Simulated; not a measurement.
Calculated with an electronic-structure code (gas phase, PBE0-D4/def2-TZVP geometries, no zero-point term in ΔE). CCSD(T)/CBS is the MP2 limit (def2-TZVPP, def2-QZVPP) plus CCSD(T) − MP2 in def2-TZVPP, frozen cores. This one scheme is used for every species. Functionals use def2-TZVPP. B3LYP here is the variant with VWN-RPA as its local correlation; programs differ in this. One conformer a species, not always the lowest.

Consider the substitution at a C–O bond: `C=CCOC(F)(F)F` + HCl → `FC(F)(F)Cl` + `C=CCO`.

Is it downhill or uphill in electronic energy at CCSD(T)/CBS, and by how much? (Best estimate.)

Computed: Uphill: ΔE = +57.0 kJ/mol.

What do these levels give: r2SCAN-D4, PBE0-D4, ωB97X-V, ωB97M-V, B2PLYP, PBE0, B3LYP, CCSD(T)/def2-TZVPP, HF/def2-QZVPP, MP2/def2-QZVPP, HF/CBS(def2), MP2/CBS(def2)? (Estimate.)

The calculation gave: r2SCAN-D4 54.5, PBE0-D4 52.9, ωB97X-V 58.8, ωB97M-V 57.0, B2PLYP 53.6, PBE0 49.6, B3LYP 49.2, CCSD(T)/def2-TZVPP 61.9, HF/def2-QZVPP 70.4, MP2/def2-QZVPP 54.5, HF/CBS(def2) 70.3, MP2/CBS(def2) 52.6 kJ/mol.

Largest T1 diagnostic among the species: 0.012.

From PBE to PBE0 (25 % exact exchange), in def2-TZVPP and without D4, ΔE moves by +9.3 kJ/mol. In def2-TZVPP, CCSD(T) changes the Hartree–Fock value by −9.1 kJ/mol (the triples alone add −1.9 kJ/mol) and MP2 changes it by −13.5 kJ/mol. The D4 term adds +5.0 kJ/mol with B3LYP and +3.4 kJ/mol with PBE0; it sums over pairs of atoms, weighted by their polarisabilities, and B3LYP, whose exchange is more repulsive, gets the larger term.

Wall-clock times of runs on species here (2 to 10 atoms): CCSD(T)/def2-QZVPP single point, 0.95 s on 2 threads; PBE0-D4/def2-TZVP vibrational analysis (3 runs), 1.5 to 60 s each on 2 to 4 threads. The processor was Arm Neoverse V1 (where recorded). Some hosts were shared, and the program was a development build.
